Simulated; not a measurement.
The numbers below are computed, except where a source is named.
Rb II, 36 electrons, occupied as [Ar] 3d9 4s2 4p6 4d1 (not the ground configuration).

Code: a radial shooting solver on a logarithmic mesh with Libxc functionals. Model: scalar-relativistic Kohn-Sham, AM05, spin-polarised, spherical densities, finite nucleus; open shells are filled with parallel spins first (spin-orbit coupling, left out, can overturn this in heavy ions); Fermi nuclear charge, rms radius 4.2036 fm.

Energy parts (eV):
total: -80911.889
kinetic: 82849.972
electron-nucleus: -194335.474
Hartree: 33190.898
exchange-correlation: -2617.285

Orbitals (lengths in bohr, moments of r in powers of bohr; <r^-3> diverges for s and p1/2; r(max) is where P^2 peaks):
orbital  occ.  eigenvalue (eV)   r(max)  <r^-3>      <r>       <r^4>
1s up       1        -15040.35  0.02631       -  0.04033  0.00001239
1s down     1        -15040.33  0.02631       -  0.04033  0.00001239
2s up       1        -2036.741   0.1498       -   0.1780    0.002409
2s down     1        -2035.425   0.1497       -   0.1780    0.002405
2p up       3        -1809.817   0.1197    1640   0.1552    0.001736
2p down     3        -1808.820   0.1197    1641   0.1552    0.001733
3s up       1        -322.9018   0.4495       -   0.5068      0.1361
3s down     1        -321.1625   0.4497       -   0.5073      0.1367
3p up       3        -250.0282   0.4441   255.9   0.5129      0.1563
3p down     3        -248.2903   0.4444   254.9   0.5136      0.1573
3d up       5        -129.8022   0.3874   32.35   0.5107      0.2040
3d down     4        -127.9253   0.3880   32.21   0.5123      0.2073
4s up       1         -44.0412    1.218       -    1.390       7.487
4s down     1         -43.4909    1.220       -    1.389       7.446
4p up       3         -26.8695    1.356   29.04    1.603       14.48
4p down     3         -26.2915    1.357   29.16    1.599       14.29
4d up       1          -5.8905    2.085   1.160    2.934       233.1

The highest occupied level is 4d up at -5.890 eV. Summed over all electrons, <r^2> = 38.28 bohr^2, which gives a Langevin (diamagnetic) susceptibility term of -30.3 x 10^-6 cm^3/mol. The spin density at the nucleus is -0.767 e/bohr^3 (1s -0.114, 2s -2.016, 3s 1.266, 4s 0.097).

The calculation behind this needed 0.19 s of wall time on one thread (processor not recorded).
